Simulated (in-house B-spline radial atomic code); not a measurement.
Orbital energies and mean radii along the 92-electron series, configuration 1s2 2s2 2p6 3s2 3p6 3d10 4s2 4p6 4d10 4f14 5s2 5p6 5d10 5f5/2(6) 6s2 6p6. The effective charge is n√(-2ε), a non-relativistic measure. Computed with an all-electron radial atomic-structure program (B-spline basis): Dirac-Hartree-Fock, jj configuration that fills j = l - 1/2 first, finite nuclei.

For ions that NIST doesn't list, the configuration is carried over from the isoelectronic series.

| ion | Z | energy of 5d3/2 (Eh) | mean radius of 5d3/2 (bohr) | energy of 5p3/2 (Eh) | mean radius of 5p3/2 (bohr) | energy of 6s1/2 (Eh) | mean radius of 6s1/2 (bohr) | effective charge of 5d3/2 |
| --- | --- | --- | --- | --- | --- | --- | --- | --- |
| Db13+ | 105 | -17.522 | 0.64129 | -22.625 | 0.60055 | -11.865 | 1.0079 | 29.599 |
| Sg14+ | 106 | -18.945 | 0.62785 | -24.18 | 0.58992 | -12.97 | 0.98052 | 30.778 |
| Bh15+ | 107 | -20.416 | 0.61498 | -25.783 | 0.57963 | -14.119 | 0.95455 | 31.95 |
| Hs16+ | 108 | -21.934 | 0.60263 | -27.434 | 0.56968 | -15.31 | 0.92986 | 33.117 |
| Mt17+ | 109 | -23.499 | 0.59078 | -29.132 | 0.56004 | -16.545 | 0.90637 | 34.277 |
| Ds18+ | 110 | -25.109 | 0.57939 | -30.878 | 0.55071 | -17.824 | 0.88396 | 35.433 |
| Rg19+ | 111 | -26.766 | 0.56844 | -32.671 | 0.54167 | -19.148 | 0.86254 | 36.583 |
| Cn20+ | 112 | -28.469 | 0.5579 | -34.51 | 0.53291 | -20.517 | 0.84204 | 37.729 |

Question: How does the screening of 5d3/2 change?

Answer: Z less the effective charge goes from 75.40 at Z = 105 to 74.27 at Z = 112.

Cost: 8 timed runs behind this took 1.2 to 2 s of wall time each (median 1.5 s), on one thread (processor not recorded).
